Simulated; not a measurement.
Effect of the nuclear size on the thorium ion Th2+, [Rn] 5f1 6d1. All-electron calculation, Dirac Kohn-Sham, exchange-only LDA, spin-unpolarised, spherical densities, finite nucleus; open shells fill j = l - 1/2 first; Fermi nuclear charge, rms radius 5.7848 fm. Program: a radial shooting solver on a logarithmic mesh with Libxc functionals. The rms radius is varied about that value; shifts are against it.

rms radius (fm)  total energy shift (eV)  density at nucleus (e/bohr^3)  1s1/2 shift (meV)  2s1/2 shift (meV)  6s1/2 shift (meV)  6p1/2 shift (meV)  7s1/2 (empty) shift (meV)  5f5/2 shift (meV)  7p1/2 (empty) shift (meV)
5.0791                             -68.8                       5.57e+06             -26800              -4420              -13.0             -0.165                      -2.21               1.18                     -0.126
5.6055                             -17.9                      5.282e+06              -6970              -1150              -3.39             -0.043                     -0.575              0.306                     -0.033
5.7848                                 0                      5.194e+06              0.000              0.000              0.000              0.000                      0.000              0.000                      0.000
6.1782                              40.1                      5.013e+06              15600               2580               7.60              0.098                       1.29             -0.686                      0.073
6.9244                               120                      4.714e+06              46600               7680               22.6              0.296                       3.84              -2.04                      0.219

Slopes of the eigenvalues against <r^2> in GHz/fm^2, as finite differences over the two radii next to the reference (eigenvalue slopes, not the field-shift constants of lines): 1s1/2 810000, 2s1/2 134000, 6s1/2 394, 6p1/2 5.06, 7s1/2 (empty) 66.8, 5f5/2 -35.5, 7p1/2 (empty) 3.80.

Time and hardware: 5 timed runs behind this took 0.28 to 0.3 s of wall time each (median 0.29 s), on one thread (processor not recorded).
